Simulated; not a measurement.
Q: The mean radii <r> (bohr) of the occupied orbitals of an atom or ion are listed with their occupations. All-electron calculation, non-relativistic Kohn-Sham, LDA (Slater exchange, Perdew-Wang correlation), spin-unpolarised, spherical densities, point nucleus. Program: a radial shooting solver on a logarithmic mesh with Libxc functionals.

orbital  occ.      <r>
1s          2  0.01543
2s          2  0.06440
2p          6  0.05426
3s          2   0.1586
3p          6   0.1500
3d         10   0.1296
4s          2   0.3201
4p          6   0.3162
4d         10   0.3052
4f          6   0.2785

Name the element and its charge.

A: Z = 98, californium, charge +46: Cf46+ in [Kr] 4d10 4f6. The 1s radius gives Z: for a bare nucleus <r> = 1.5/Z, 0.01531 bohr for Z = 98, and screening makes it slightly larger (0.01543 here). The occupations add up to 52, and the charge is Z minus that.

The run behind this took 0.09 s of wall time on one thread (processor not recorded).
